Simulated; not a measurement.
Results of a calculation; reference values are marked as such.
All-electron atom: Cf4+ in [Xe] 4f14 5d10 5f8 6s1.5 6p6 6f0.5 (fractional occupations, a model configuration). Code: a radial shooting solver on a logarithmic mesh with Libxc functionals. Model: scalar-relativistic Kohn-Sham, LDA (Slater exchange, Perdew-Wang correlation), spin-polarised, spherical densities, finite nucleus; open shells are filled with parallel spins first (spin-orbit coupling, left out, can overturn this in heavy ions); Fermi nuclear charge, rms radius 5.84 fm (estimated from 0.836 A^(1/3) + 0.57 fm).

X-ray form factor f0, the Fourier transform of the density (f0(0) = 94):

sin(theta)/lambda (1/angstrom)  f0 (electrons)
0.05                                    93.077
0.1                                     90.575
0.15                                    87.011
0.2                                     82.826
0.25                                    78.367
0.3                                     73.925
0.4                                     65.817
0.5                                     59.091
0.6                                     53.543
0.8                                     44.823
1                                       38.258
1.25                                    31.994
1.5                                     26.982
2                                       19.540

The calculation behind this took 0.31 s of wall time on one thread (processor not recorded).
